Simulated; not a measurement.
Reactions of CH4BrClSi, SMILES `Cl[SiH2]CBr`.

Gas-phase electronic energies from the program, PBE0-D4/def2-TZVP geometries. CCSD(T)/CBS adds triple-zeta CCSD(T) − MP2 to the extrapolated MP2 energy (def2 sets, frozen cores). This one scheme is used for every species, atoms too. DFT in def2-TZVPP. No spin–orbit coupling; open shells (•) take unrestricted orbitals. Spin–orbit coupling would lower the free atoms: clearly for Br. For Br, Ge outer-core shells are correlated without core-valence functions, so the limit isn't a true one: a few kJ/mol of doubt a bond, and 10 to 20 or more in all where bonds break to atoms. Scalar relativity is left out up to krypton. One conformer a species, not always the lowest.

```
                                                                                     reaction  B2PLYP (eV)  PBE-D4 (eV)
                                            `Cl[SiH2]CBr` + `N=CO` → `O/C=N/[SiH2]Cl` + `CBr`        -0.77        -0.69
`Cl[SiH2]CBr` + `CC1=CC(C)=[O+][B-](O)(Cl)O1` → `O[SiH2]CBr` + `CC1=CC(C)=[O+][B-](Cl)(Cl)O1`         0.18         0.20
                                                     `Cl[SiH2]CBr` + H₂O → `OC[SiH2]Cl` + HBr         0.46         0.43
                  `Cl[SiH2]CBr` + `[SiH3]C#[C][GeH3]` → `[SiH3]C#C[SiH2]Cl` + `[GeH3][CH2]Br`        -0.06        -0.05
                                                       `Cl[SiH2]CBr` → Br• + `[CH2][SiH2]Cl`•         2.96         3.23
                                  `Cl[SiH2]CBr` + `F[SiH](F)S` → `F[SiH](F)S[SiH2]Cl` + `CBr`        -0.70        -0.75
                                                   `Cl[SiH2]CBr` + `CF` → `FC[SiH2]CBr` + HCl         1.20         1.11
                                                    `Cl[SiH2]CBr` + HBr → `BrC[SiH2]Br` + HCl        -0.03        -0.04
                                                 `Cl[SiH2]CBr` + `C=C` → `C=CC[SiH2]Cl` + HBr        -0.34        -0.38
                                `Cl[SiH2]CBr` + `CO[SiH](O)F` → `CO[SiH](F)O[SiH2]Cl` + `CBr`        -1.30        -1.14
```

**Question.** Give the CCSD(T)/CBS values in the same order. (Estimate.)

**Answer.** The calculation gave: -0.69, 0.17, 0.55, -0.05, 3.22, -0.70, 1.18, -0.05, -0.34, -1.26 eV.

Largest T1 diagnostic: 0.016, for `CC1=CC(C)=[O+][B-](O)(Cl)O1`.

Wall-clock times of runs on species here (2 to 18 atoms): PBE-D4/def2-TZVPP single point (24 runs), 0.25 to 15 s each on 2 to 5 threads, plus one NVIDIA H100 GPU for 3 of the runs; PBE0-D4/def2-TZVPP single point (24 runs), 0.2 to 12 s each on 2 to 5 threads, plus one NVIDIA H100 GPU for 3 of the runs; CCSD(T)/def2-TZVPP single point (24 runs), 0.25 s to 4.6 min each on 2 to 5 threads, plus one NVIDIA H100 GPU for 5 of the runs; PBE0-D4/def2-TZVP vibrational analysis (18 runs), 0.8 s to 5.9 min each on 2 to 4 threads. They ran on various AMD EPYC, Arm Neoverse and Intel Xeon processors (where recorded). Some hosts and some GPUs were shared with other jobs. The program was a development build.
